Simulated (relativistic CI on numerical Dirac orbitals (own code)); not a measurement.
Method of calculation: Dirac-Coulomb-Breit CI, separate exchange-only KLI orbitals for each configuration, model QED, unscaled Slater integrals (own radial code, finite nucleus).

Configuration list (outside the closed core [Kr]): 4d10 4f14 5s2, 4d10 4f14 5s 5p, 4d10 4f14 5s 5d, 4d10 4f14 5s 5f, 4d10 4f14 5s 5g, 4d10 4f13 5s2 5p, 4d10 4f14 5p 5d, 4d10 4f14 5s 6s, 4d10 4f13 5s2 5d, 4d10 4f14 5p 5g, 4d10 4f14 5d 5f, 4d10 4f14 5s 6p, 4d9 4f14 5s2 5p, 4d10 4f13 5s2 5f, 4d10 4f14 5s 6d, 4d10 4f13 5s2 6s, 4d10 4f14 5p2, 4d10 4f13 5p3, 4d10 4f14 5d2, 4d10 4f13 5p 5d2, 4d10 4f14 5f2, 4d10 4f13 5p 5f2, 4d10 4f14 5p 5f, 4d10 4f13 5p2 5f, 4d10 4f14 5g2, 4d10 4f13 5p 5g2, 4d10 4f14 5d 5g, 4d10 4f13 5p 5d 5g. Double excitations out of closed p, d and f shells are left out; levels of such configurations are missing from the list, as are those of other unlisted configurations, and high levels can miss mixing partners. These lack a partner that the ground configuration has and come out too high: 4d10 4f13 5s2 5d, 4d9 4f14 5s2 5p, 4d10 4f13 5s2 6s, 4d10 4f13 5s2 5f.

At this charge energies of transitions that change n are usually good to better than 1 %, and those within a shell (Δn = 0) to a few per cent.

Outline of the computed level scheme of Lv LV. Lowest level of each configuration: 4d10 4f14 5s2 1S_0 at 0.00 eV; 4d10 4f14 5s 5p 3P°_0 at 109.68 eV; 4d10 4f14 5p2 3P_0 at 245.98 eV; 4d10 4f13 5s2 5p 3D_3 at 532.25 eV; 4d10 4f14 5s 5d 3D_1 at 654.32 eV; 4d10 4f14 5p 5d 3F°_2 at 771.75 eV; 4d10 4f14 5s 5f 3F°_2 at 937.88 eV; 4d10 4f14 5p 5f 3G_3 at 1055.61 eV; 4d10 4f13 5s2 5d 3P°_2 at 1071.02 eV.

Some strong electric-dipole decays among the lowest 42 levels: 4d10 4f14 5p 5d 3D°_1 → 4d10 4f14 5p2 3P_0 (1.1e+13 s⁻¹); 4d10 4f14 5p2 1S_0 → 4d10 4f14 5s 5p 1P°_1 (1.1e+13 s⁻¹); 4d10 4f14 5s 5d 3D_2 → 4d10 4f14 5s 5p 3P°_1 (1.0e+13 s⁻¹); 4d10 4f13 5s2 5d 3H°_5 → 4d10 4f13 5s2 5p 3G_4 (8.9e+12 s⁻¹); 4d10 4f14 5s 5p 1P°_1 → 4d10 4f14 5s2 1S_0 (8.0e+12 s⁻¹); 4d10 4f14 5p2 3P_2 → 4d10 4f14 5s 5p 1P°_1 (5.9e+12 s⁻¹); 4d10 4f14 5s 5d 3D_1 → 4d10 4f14 5s 5p 3P°_0 (5.8e+12 s⁻¹); 4d10 4f14 5p2 3P_2 → 4d10 4f14 5s 5p 3P°_2 (5.7e+12 s⁻¹).

LS names give the leading component of a level, which can be under half, so a name can repeat, a term be missing and a line seem to break the LS rules.

Cost: the calculation behind this took 8.7 s of wall time on one thread of Intel Xeon Platinum 8375C (Ice Lake). The host was shared with other jobs.
